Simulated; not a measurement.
Species: CH7BN2O, net charge 0, singlet state. 
Structure (B3LYP-D3(BJ)/def2-TZVP minimum search):
```xyz
12

C      1.9003     0.2423    -0.1613
O      0.7962    -0.4281     0.4031
B     -0.5029    -0.0908     0.0664
N     -0.7934     0.9468    -0.8639
N     -1.5283    -0.8389     0.7021
H      1.9302     0.1280    -1.2507
H      2.8078    -0.1957     0.2537
H      1.8924     1.3111     0.0807
H     -1.7289     1.2048    -1.1198
H     -0.0889     1.4901    -1.3266
H     -1.3079    -1.5679     1.3561
H     -2.5095    -0.6994     0.5502
```
Charge 0, spin multiplicity 1.

Total electronic energies in hartree. Correlated levels leave the core frozen unless marked. Spin-orbit coupling is left out. Non-relativistic. CBS marks a two-point X^-3 extrapolation of the correlation energy; Hartree-Fock from the larger set. [CCSD(T)-MP2]/basis is that difference in the basis named.

| level | program | energy (Eh) |
|---|---|---|
| RI-HF/aug-cc-pVTZ | unnamed code | -250.62348 |
| r2SCAN-D3(BJ)/def2-TZVPD | unnamed code + dftd3 | -251.98871 |
| B3LYP-D4/def2-TZVPD | unnamed code + dftd4 | -252.15267 |
| B3LYP/def2-TZVPD | unnamed code | -252.14130 |
| CAM-B3LYP-D4/def2-TZVPD | unnamed code + dftd4 | -252.02792 |
| wB97M-V/def2-TZVPD | unnamed code | -252.02702 |
| MP2/6-31G | unnamed code | -250.89217 |
| MP2/cc-pwCVTZ | unnamed code | -251.57420 |
| RI-MP2/aug-cc-pVTZ | unnamed code | -251.57941 |
| CCSD/aug-cc-pVQZ | unnamed code | -251.67360 |
| CCSD(T)/STO-3G | unnamed code | -247.57885 |
| CCSD(T)/aug-cc-pVDZ | unnamed code | -251.41706 |
| CCSD(T)/cc-pVTZ | unnamed code | -251.62653 |
| RI-MP2/CBS(aug-cc-pVTZ,aug-cc-pVQZ)+[CCSD(T)-MP2]/aug-cc-pVTZ | unnamed code | -251.7639 |
| CCSD(T)/CBS(aug-cc-pVTZ,aug-cc-pVQZ) | unnamed code | -251.7519 |

Totals of different functionals don't rank their quality; only differences between species are comparable.
